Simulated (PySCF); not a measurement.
²⁹Si chemical shifts

Isolated molecule, a single conformation, non-relativistic, rapidly exchanging positions averaged. GFN2-xTB geometry; shieldings: GIAO PBE0/pcSseg-1; PySCF 2.14.

Shieldings were converted by a linear fit to measured shifts: ²⁹Si (scatter 8.9 ppm rms, 25.8 ppm with the 6 outliers that the fit left out vs TMS, solution or neat liquid). A few per cent of atoms miss by over 2 rms, more outside the fitted compound classes.

(1) Give the ²⁹Si shifts of `C/C=C\[Si@@H]1C[SiH2][SiH2][Si@@H]1F`, `C=CC[Si@@H]1[SiH2][Si@@H](F)[Si@H]1C`, `C=C(C)[Si@@]1(F)[SiH2][SiH2][Si@H]1C`, `CS(=O)(=O)CC#C[SiH2][SiH3]`.

(2) Match the shifts -15.6, -32.1, -66.6 ppm to `C1=CO[SiH2]CO1`, `O=CC[SiH2]C=O`, `C[C@H]1OC(=O)[SiH2]1`.

Results:

(1) 
```csv
compound,environment,δ (ppm)
[CH3:1]/[CH:2]=[CH:3]\[Si@@H:4]1[CH2:5][SiH2:6][SiH2:7][Si@@H:8]1[F:9],"Si8: silicon bonded to F, 2 Si, H, in a 5-membered ring",24.1
[CH3:1]/[CH:2]=[CH:3]\[Si@@H:4]1[CH2:5][SiH2:6][SiH2:7][Si@@H:8]1[F:9],"Si4: silicon bonded to 2 C, Si, H, in a 5-membered ring",-53.4
[CH3:1]/[CH:2]=[CH:3]\[Si@@H:4]1[CH2:5][SiH2:6][SiH2:7][Si@@H:8]1[F:9],"Si6: silicon bonded to C, Si, 2 H, in a 5-membered ring",-65.7
[CH3:1]/[CH:2]=[CH:3]\[Si@@H:4]1[CH2:5][SiH2:6][SiH2:7][Si@@H:8]1[F:9],"Si7: silicon bonded to 2 Si, 2 H, in a 5-membered ring",-115.2
[CH2:1]=[CH:2][CH2:3][Si@@H:4]1[SiH2:5][Si@@H:6]([F:7])[Si@H:8]1[CH3:9],"Si6: silicon bonded to F, 2 Si, H, in a 4-membered ring",38.2
[CH2:1]=[CH:2][CH2:3][Si@@H:4]1[SiH2:5][Si@@H:6]([F:7])[Si@H:8]1[CH3:9],"Si8: silicon bonded to C, 2 Si, H, in a 4-membered ring",-39.0
[CH2:1]=[CH:2][CH2:3][Si@@H:4]1[SiH2:5][Si@@H:6]([F:7])[Si@H:8]1[CH3:9],"Si4: silicon bonded to C, 2 Si, H, in a 4-membered ring",-49.4
[CH2:1]=[CH:2][CH2:3][Si@@H:4]1[SiH2:5][Si@@H:6]([F:7])[Si@H:8]1[CH3:9],"Si5: silicon bonded to 2 Si, 2 H, in a 4-membered ring",-84.2
[CH2:1]=[C:2]([CH3:3])[Si@@:4]1([F:5])[SiH2:6][SiH2:7][Si@H:8]1[CH3:9],"Si4: silicon bonded to C, F, 2 Si, in a 4-membered ring",45.2
[CH2:1]=[C:2]([CH3:3])[Si@@:4]1([F:5])[SiH2:6][SiH2:7][Si@H:8]1[CH3:9],"Si8: silicon bonded to C, 2 Si, H, in a 4-membered ring",-36.0
[CH2:1]=[C:2]([CH3:3])[Si@@:4]1([F:5])[SiH2:6][SiH2:7][Si@H:8]1[CH3:9],"Si6: silicon bonded to 2 Si, 2 H, in a 4-membered ring",-84.4
[CH2:1]=[C:2]([CH3:3])[Si@@:4]1([F:5])[SiH2:6][SiH2:7][Si@H:8]1[CH3:9],"Si7: silicon bonded to 2 Si, 2 H, in a 4-membered ring",-98.4
[CH3:1][S:2](=[O:3])(=[O:4])[CH2:5][C:6]#[C:7][SiH2:8][SiH3:9],"Si8: silicon bonded to C, Si, 2 H",-90.2
[CH3:1][S:2](=[O:3])(=[O:4])[CH2:5][C:6]#[C:7][SiH2:8][SiH3:9],"Si9: silicon bonded to Si, 3 H",-102.0
```

(2) -15.6: C[C@H]1OC(=O)[SiH2]1 (silicon bonded to 2 C, 2 H, in a 4-membered ring); -32.1: C1=CO[SiH2]CO1 (silicon bonded to C, O, 2 H, in a 6-membered ring); -66.6: O=CC[SiH2]C=O (silicon bonded to 2 C, 2 H).

Run times: 7 timed runs behind this (PBE0/pcSseg-1 NMR shielding; inputs of 12 to 22 atoms) needed 25 s to 1.9 min of wall time each (median 79 s), on one thread of Arm Neoverse N1 or Arm Neoverse V2. The hosts were shared with other jobs.
